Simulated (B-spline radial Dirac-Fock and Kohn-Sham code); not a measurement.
**Kohn-Sham estimates against Dirac-Fock for the levels of Np⁴⁶⁺**

System: the Np⁴⁶⁺ ion, [Kr] 4d10 4f1.

The density-functional columns are spherical, spin-unpolarised Dirac-Kohn-Sham results without Breit or QED terms: −ε is minus the orbital energy of the initial state and ΔSCF the difference of two total energies. The reference in the last column comes from relaxed Dirac-Fock hole states (ΔSCF) with Breit and QED corrections and a finite nucleus. All numbers are from an atomic code on a B-spline grid, in eV; a selection of levels is shown. For the 1s level of heavy atoms much of the gap between ΔSCF and the reference is the Breit and QED part, -765.6 eV here; for other levels the error of the functional can be larger.

```tsv
level	LDA −ε	LDA ΔSCF	Dirac-Fock
K (1s)	120745.3	121559.3	120796.2
L1 (2s)	24350.7	24531.3	24564.1
L2 (2p1/2)	23593.3	23821.6	23731.4
L3 (2p3/2)	19559.0	19741.5	19741.0
M1 (3s)	7708.3	7780.2	7843.4
M2 (3p1/2)	7362.3	7438.9	7471.5
M3 (3p3/2)	6416.7	6484.9	6525.5
M4 (3d3/2)	5866.3	5944.9	5949.5
M5 (3d5/2)	5675.0	5750.9	5761.1
N1 (4s)	3316.9	3354.9	3387.9
N2 (4p1/2)	3161.2	3199.6	3218.3
N3 (4p3/2)	2869.2	2904.6	2926.9
N4 (4d3/2)	2624.2	2660.8	2659.2
N5 (4d5/2)	2566.2	2602.0	2602.2
N6,7 (4f)	2260.0	2299.1	2295.7
```

Values without a named source are computed, but for edge energies of neutral atoms, which are taken from tables.
